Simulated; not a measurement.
The astatine anion At-, [Rn], held by a Watson sphere: a shell of charge +1 at radius R that stands for the Madelung well of a crystal (potential energy -1/R inside, -1/r outside, in hartree with lengths in bohr). Calculated with a radial shooting solver on a logarithmic mesh with Libxc functionals: scalar-relativistic Kohn-Sham, LDA (Slater exchange, Perdew-Wang correlation), spin-polarised, spherical densities, point nucleus. Response by self-consistent Sternheimer equations with the Hartree and adiabatic LDA kernel, the relativistic mass of each level held fixed and spin-orbit coupling left out. The sphere does not respond.

[
 {"R (bohr)": "3.65", "e(5d) (eV)": "-38.359", "e(6s) (eV)": "-18.700", "e(6p) (eV)": "-6.455", "<r> 6p (bohr)": "2.743", "sum of <r^2> (bohr^2)": "89.02", "X-ray form factor at sin(theta)/lambda = 0.3 1/angstrom": "63.677", "alpha (bohr^3)": "56.06"},
 {"R (bohr)": "5.44", "e(5d) (eV)": "-37.015", "e(6s) (eV)": "-17.194", "e(6p) (eV)": "-4.948", "<r> 6p (bohr)": "2.835", "sum of <r^2> (bohr^2)": "93.51", "X-ray form factor at sin(theta)/lambda = 0.3 1/angstrom": "63.696", "alpha (bohr^3)": "76.61"},
 {"R (bohr)": "6.06", "e(5d) (eV)": "-36.625", "e(6s) (eV)": "-16.790", "e(6p) (eV)": "-4.536", "<r> 6p (bohr)": "2.848", "sum of <r^2> (bohr^2)": "94.28", "X-ray form factor at sin(theta)/lambda = 0.3 1/angstrom": "63.697", "alpha (bohr^3)": "81.90"},
 {"R (bohr)": "6.59", "e(5d) (eV)": "-36.326", "e(6s) (eV)": "-16.485", "e(6p) (eV)": "-4.226", "<r> 6p (bohr)": "2.856", "sum of <r^2> (bohr^2)": "94.74", "X-ray form factor at sin(theta)/lambda = 0.3 1/angstrom": "63.698", "alpha (bohr^3)": "85.58"}
]

Time and hardware: 4 timed runs behind this took 0.56 to 0.59 s of wall time each, on one thread (processor not recorded).
